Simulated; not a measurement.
All-electron atom: Md LXXXIX in [Ne] 3s2 3p1 (the NIST ground configuration). All-electron calculation, Dirac Kohn-Sham, relativistic LDA (MacDonald-Vosko exchange, VWN5 correlation), spin-unpolarised, spherical densities, finite nucleus; open shells fill j = l - 1/2 first; Fermi nuclear charge, rms radius 5.89 fm (estimated from 0.836 A^(1/3) + 0.57 fm). Program: a radial shooting solver on a logarithmic mesh with Libxc functionals.

Unscreened Slater integrals over Kohn-Sham orbitals (cm^-1). Large and small components are both included. Empty in this configuration: 3p3/2.

\begin{tabular}{lr}
integral & value \\ \hline
F0(3p1/2,3p1/2) & 1795400 \\
F0(3p1/2,3s1/2) & 1714400 \\
G1(3p1/2,3s1/2) & 1019300 \\
F0(3p1/2,2p3/2) & 2306800 \\
G2(3p1/2,2p3/2) & 267210 \\
F0(3p1/2,2p1/2) & 2458200 \\
G0(3p1/2,2p1/2) & 323850 \\
F0(3p1/2,3p3/2) & 1655600 \\
G2(3p1/2,3p3/2) & 732030 \\
F0(3s1/2,3s1/2) & 1652000 \\
F0(3s1/2,2p3/2) & 2136700 \\
G1(3s1/2,2p3/2) & 228680 \\
F0(3s1/2,2p1/2) & 2250400 \\
G1(3s1/2,2p1/2) & 232080 \\
F0(3s1/2,3p3/2) & 1597100 \\
G1(3s1/2,3p3/2) & 1010400 \\
F0(2p3/2,2p3/2) & 4025200 \\
F2(2p3/2,2p3/2) & 1908800 \\
F0(2p3/2,2p1/2) & 4493500 \\
G2(2p3/2,2p1/2) & 1766100 \\
F0(2p3/2,3p3/2) & 2055100 \\
F2(2p3/2,3p3/2) & 558680 \\
G0(2p3/2,3p3/2) & 229300 \\
G2(2p3/2,3p3/2) & 250620 \\
F0(2p1/2,2p1/2) & 5253500 \\
F0(2p1/2,3p3/2) & 2161600 \\
G2(2p1/2,3p3/2) & 242410 \\
F0(3p3/2,3p3/2) & 1552600 \\
F2(3p3/2,3p3/2) & 760410 \\
\end{tabular}

Cost: the run behind this needed 0.04 s of wall time on one thread (processor not recorded).
